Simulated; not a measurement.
Species: Ir2+. Configuration: [Xe] 4f14 5d7.

All-electron calculation, Dirac Kohn-Sham, OLYP, spin-unpolarised, spherical densities, finite nucleus; open shells fill j = l - 1/2 first; Fermi nuclear charge, rms radius 5.4032 fm. Program: a radial shooting solver on a logarithmic mesh with Libxc functionals.

Energy parts (hartree):
| part | energy |
|---|---|
| total | -17859.9360 |
| kinetic | 20339.8368 |
| electron-nucleus | -44764.8194 |
| Hartree | 6920.0351 |
| exchange-correlation | -354.9886 |

Orbitals (lengths in bohr, moments of r in powers of bohr; <r^-3> diverges for s and p1/2; r(max) is where P^2 peaks):
| orbital | occ. | eigenvalue (hartree) | <r^2> | <r^-3> | r(max) | <r^4> |
|---|---|---|---|---|---|---|
| 1s1/2 | 2 | -2792.726 | 0.0004198 | - | 0.01082 | 4.817e-07 |
| 2s1/2 | 2 | -488.9876 | 0.006361 | - | 0.06251 | 0.00007086 |
| 2p1/2 | 2 | -468.5999 | 0.004517 | - | 0.04620 | 0.00004232 |
| 2p3/2 | 4 | -408.8051 | 0.005709 | 18750 | 0.05336 | 0.00006390 |
| 3s1/2 | 2 | -114.8906 | 0.04139 | - | 0.1759 | 0.002591 |
| 3p1/2 | 2 | -105.7271 | 0.03782 | - | 0.1644 | 0.002269 |
| 3p3/2 | 4 | -92.62901 | 0.04430 | 4313 | 0.1790 | 0.003076 |
| 3d3/2 | 4 | -77.29468 | 0.03409 | 751.2 | 0.1396 | 0.002057 |
| 3d5/2 | 6 | -74.46000 | 0.03586 | 629.5 | 0.1436 | 0.002255 |
| 4s1/2 | 2 | -25.01420 | 0.2023 | - | 0.3976 | 0.05930 |
| 4p1/2 | 2 | -21.14200 | 0.2072 | - | 0.3963 | 0.06384 |
| 4p3/2 | 4 | -18.03951 | 0.2409 | 1023 | 0.4267 | 0.08621 |
| 4d3/2 | 4 | -11.68208 | 0.2573 | 158.5 | 0.4208 | 0.1059 |
| 4d5/2 | 6 | -11.10517 | 0.2696 | 129.8 | 0.4303 | 0.1162 |
| 5s1/2 | 2 | -4.23756 | 1.076 | - | 0.8917 | 1.689 |
| 5p1/2 | 2 | -3.02101 | 1.280 | - | 0.9472 | 2.476 |
| 4f5/2 | 6 | -3.00714 | 0.3444 | 25.87 | 0.3920 | 0.2544 |
| 4f7/2 | 8 | -2.89178 | 0.3547 | 24.61 | 0.3967 | 0.2707 |
| 5p3/2 | 4 | -2.52101 | 1.528 | 161.8 | 1.029 | 3.545 |
| 5d3/2 | 4 | -0.91901 | 2.950 | 13.92 | 1.269 | 15.63 |
| 5d5/2 | 3 | -0.86993 | 3.167 | 11.05 | 1.308 | 18.12 |

The highest occupied level is 5d5/2 at -23.672 eV. Summed over all electrons, <r^2> = 42.19 bohr^2, which gives a Langevin (diamagnetic) susceptibility term of -33.4 x 10^-6 cm^3/mol. The density falls to 0.001 e/bohr^3 at r = 3.61 bohr. The electron density at the nucleus is 1.821e+06 e/bohr^3. For comparison, the ionisation energy in NIST's Atomic Spectra Database is 28 eV (theoretical). In exact Kohn-Sham theory the highest level is minus the ionisation energy, but local and semilocal functionals leave it too shallow, through self-interaction and a potential that decays too fast; potentials with the right tail come closer.

Run on one thread of a shared host, so times are rough (Arm Neoverse V2): 0.15 s of CPU time, 0.15 s wall, 15 iterations on 2254 mesh points.

Beside tabulated values, note that spin-unpolarised runs miss the spin-polarisation part of the exchange energy of open shells.
